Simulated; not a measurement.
Spin polarisation of the 5f12 shell in Fm+. Start: [Rn] 5f(up 6, down 6) 7s(up 0.5, down 0.5); electrons of 5f are moved from spin down to spin up, other shells keep equal spins. Method: scalar-relativistic Kohn-Sham, PBE, spin-polarised, spherical densities, point nucleus; computed with a radial shooting solver on a logarithmic mesh with Libxc functionals.

moment (Bohr magnetons)	E - E(0) (eV)	e(5f up) (eV)	e(5f down) (eV)	7s down minus up (eV)	6p down minus up (eV)
0	0.000	-11.798	-11.798	0.000	0.000
0.5	-0.036	-11.938	-11.653	0.029	0.178
1	-0.143	-12.074	-11.504	0.058	0.355
1.5	-0.321	-12.207	-11.351	0.088	0.533
2	-0.570	-12.335	-11.194	0.117	0.711

At moment 2 the spin-polarisation energy is -0.570 eV and the 5f exchange splitting 1.141 eV, that is 0.570 eV per Bohr magneton; E = -I m^2/4 would give I = 0.570 eV.

Time and hardware: 5 timed runs behind this needed 0.34 to 0.37 s of wall time each (median 0.36 s), on one thread (processor not recorded).
